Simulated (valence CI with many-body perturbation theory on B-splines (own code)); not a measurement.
# Hyperfine factors and g values of Ds VI

Calculated by valence CI with perturbative core correlation (CI+MBPT): five valence electrons over a frozen Dirac-Fock core [Rn] 5f14, a basis of 7 s, 7 p, 8 d, 6 f, 4 g, 1 h functions for each j, with the one-electron correlation potential Σ1, the two-electron term Σ2, the three-electron term Σ3, Breit, model QED; selected CI, second order for the rest, scaled by the run's own slope (own B-spline code, finite nucleus).

No measured spectrum was set against this ion. As an estimate, terms of the open shell hold to 2 to 4 % of their energy, and close levels can change places; different configurations can be misplaced against each other by 1,000 to 8,000 cm⁻¹. Core correlation moves these levels by up to 12000 cm⁻¹, and in measured spectra 5 to 20 % of such shifts remained as error; rates that hang on mixing are uncertain with them. Among the levels kept, up to 1000 cm⁻¹ of a level comes from second order outside the variational space, and about a tenth of that is noise between levels of different J, which matters for small intervals. Only levels of the ground parity were solved; by the run's estimate the other parity begins above the list, which can be wrong where configurations are misplaced.

A/g_I is the dipole constant over the nuclear g factor μ/I (μ in nuclear magnetons, uniformly magnetised nucleus), B/Q the quadrupole constant per barn. Both hold the static response of the core; the bare values leave it out. Large factors of s and p1/2 electrons are usually good to 5 to 10 %; those of open d and f shells near neutrality can be off by tens of per cent, and small factors of p3/2, d and f electrons come from cancelling terms and can be off by a factor of two or in sign, in half-filled shells by more. B is blank for J = 1/2, where it vanishes, and for nearly pure S terms. Energies count from the lowest level.

Levels are named by their leading jj configuration (3d3/2^4 stands for four electrons in 3d with j = 3/2), which in mixed levels can hold well under half, so a name can repeat and another be missing. Letters in brackets count levels of one name in rising energy.

```csv
Level,E (cm⁻¹),g,A/g_I (MHz),A/g_I bare,B/Q (MHz/b),B/Q bare
(6d3/2^4 6d5/2) J=5/2,0.0,1.532,-4300,984,1920,1080
(6d3/2^3 6d5/2^2) J=5/2 [a],16563,1.252,-1130,260,1260,809
(6d3/2^4 7s) J=1/2,22901,2.398,127000,121000,,
(6d3/2^3 6d5/2^2) J=3/2 [a],26014,1.283,1740,5090,2210,1700
(6d3/2^3 6d5/2^2) J=7/2 [a],26526,1.161,-192,1270,3150,2610
(6d3/2^3 6d5/2^2) J=11/2,29659,1.145,-398,1860,-516,-997
(6d3/2^3 6d5/2^2) J=5/2 [b],31001,1.175,-2370,77.1,351,492
(6d3/2^3 6d5/2^2) J=9/2,31627,1.155,-447,1590,2780,2160
(6d3/2^3 6d5/2^2) J=1/2,36402,2.011,18700,22200,,
(6d3/2^3 6d5/2^2) J=7/2 [b],37177,1.099,-1340,735,-2510,-2190
(6d3/2^2 6d5/2^3) J=5/2 [a],41896,1.251,288,1380,275,-15.2
(6d3/2^3 6d5/2 7s) J=3/2 [a],42005,1.725,37500,36800,850,628
(6d3/2^3 6d5/2^2) J=3/2 [b],42987,0.828,3480,4200,-2240,-1940
(6d3/2^2 6d5/2^3) J=7/2 [a],47063,1.223,650,2710,-140,-72.0
(6d3/2^2 6d5/2^3) J=1/2 [a],48520,0.883,14200,14700,,
(6d3/2^2 6d5/2^3) J=9/2 [a],48787,1.183,6630,7910,-1130,-1100
(6d3/2^3 6d5/2 7s) J=5/2 [a],50066,1.436,24900,25000,2460,1830
(6d3/2^2 6d5/2^3) J=11/2,50543,1.073,830,2030,178,-33.5
(6d3/2^2 6d5/2^3) J=3/2 [a],52822,1.169,6100,7380,61.9,49.4
(6d3/2^2 6d5/2^3) J=5/2 [b],53393,1.062,4650,5240,-527,-429
(6d3/2^3 6d5/2 7s) J=7/2,55006,1.281,18900,19700,1580,935
(6d3/2^2 6d5/2^3) J=13/2,55921,1.077,394,1970,40.6,-97.3
(6d3/2^3 6d5/2 7s) J=1/2,57269,1.337,15400,16000,,
(6d3/2^3 6d5/2 7s) J=9/2,57823,1.247,12000,13300,1110,696
(6d3/2^2 6d5/2^3) J=7/2 [b],58300,1.110,-4140,-1640,1560,1010
(6d3/2^2 6d5/2^3) J=5/2 [c],60179,1.084,4360,5480,639,489
(6d3/2^2 6d5/2^3) J=9/2 [b],61458,1.141,3850,5250,-336,-519
(6d3/2^3 6d5/2 7s) J=3/2 [b],61828,0.889,-11200,-9360,830,882
(6d3/2^2 6d5/2^3) J=7/2 [c],62616,0.982,-5140,-3280,-2280,-1610
(6d3/2^2 6d5/2^3) J=1/2 [b],67217,1.819,8960,11800,,
(6d3/2^2 6d5/2^3) J=7/2 [d],68400,1.046,-513,767,176,140
(6d3/2^2 6d5/2^3) J=3/2 [b],69014,0.949,-3850,-2150,-333,-338
(6d3/2^3 6d5/2 7s) J=5/2 [b],69361,0.877,-19000,-16400,1040,872
(6d3/2 6d5/2^4) J=5/2,71824,1.284,1950,3910,-762,-561
(6d3/2^2 6d5/2^3) J=9/2 [c],72277,1.195,7500,8580,491,232
(6d3/2^2 6d5/2^2 7s) J=9/2,75233,1.129,11200,11500,-292,-111
(6d3/2^2 6d5/2^2 7s) J=5/2 [a],76453,1.238,23500,21500,1340,1330
(6d3/2 6d5/2^4) J=7/2,76822,1.148,5560,6710,-2310,-1880
(6d3/2^2 6d5/2^2 7s) J=1/2,77190,1.898,90900,83300,,
(6d3/2 6d5/2^4) J=3/2,78011,0.879,-6400,-6800,-1490,-1230
```

The calculation behind this needed 12 min on one thread of Intel Xeon at 2.3 GHz. The host was shared with other jobs, which can slow a run.
